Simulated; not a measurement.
Reactions of CH5GaO2, SMILES `C[O][GaH][OH]`.

Program: an electronic-structure code. Geometries: PBE0-D4/def2-TZVP. ΔE: electronic, gas phase. CCSD(T)/CBS is the MP2 limit (def2-TZVPP, def2-QZVPP) plus CCSD(T) − MP2 in def2-TZVPP, frozen cores. This one scheme is used for every species, atoms too. DFT in def2-TZVPP. Open shells (•) are unrestricted, without spin–orbit coupling. Spin–orbit coupling would lower the free atoms: a little for C, O; clearly for Ga. def2 core potentials past Kr. For Br, Ga, In, Se outer-core shells are correlated without core-valence functions, so the limit isn't a true one: a few kJ/mol of doubt a bond, and 10 to 20 or more in all where bonds break to atoms. Scalar relativity is left out up to krypton. One conformer a species, not always the lowest.

```tsv
reaction	CCSD(T)/CBS(def2) (kcal/mol)
`C[O][GaH][OH]` + `[NH2][InH2]` → `[OH][GaH][NH][InH2]` + CH₃OH	-0.1
`C[O][GaH][OH]` → C• + Ga• + 5 H• + 2 O•	?
`C[O][GaH][OH]` + HCl → `[OH][GaH][Cl]` + CH₃OH	?
`C[O][GaH][OH]` + `C#CCOC` → `CO[CH2][GaH][OH]` + `C#COC`	34.3
`C[O][GaH][OH]` → `[CH3][Ga]([OH])[OH]`	-24.9
`C[O][GaH][OH]` + CH₃OH → `C[O][GaH][O]C` + H₂O	?
`C[O][GaH][OH]` + HBr → `[OH][GaH][Br]` + CH₃OH	-18.1
`C[O][GaH][OH]` + H₂S → `[OH][GaH][SH]` + CH₃OH	-8.1
`C[O][GaH][OH]` + H₂Se → `C[O][GaH][SeH]` + H₂O	-11.3
`C[O][GaH][OH]` + `[SiH3]`• → `C[O][Ga][OH]`• + SiH₄	-9.0
```

Fill in the missing values. (Best estimate.)

The program gave: `C[O][GaH][OH]` → C• + Ga• + 5 H• + 2 O•: +751.1 kcal/mol; `C[O][GaH][OH]` + HCl → `[OH][GaH][Cl]` + CH₃OH: -15.5 kcal/mol; `C[O][GaH][OH]` + CH₃OH → `C[O][GaH][O]C` + H₂O: +0.4 kcal/mol.

Largest T1 diagnostic: 0.017, for `C[O][Ga][OH]`•.

Wall-clock times of runs on species here (2 to 12 atoms): PBE0-D4/def2-TZVPP single point (21 runs), 0.2 to 7 s each on 2 to 4 threads; PBE0-D4/def2-TZVP vibrational analysis (18 runs), 0.8 s to 3.3 min each on 2 to 4 threads, plus one NVIDIA H100 GPU for one of the runs. They ran on various AMD EPYC, Arm Neoverse and Intel Xeon processors (where recorded). Some hosts and some GPUs were shared with other jobs. The program was a development build.
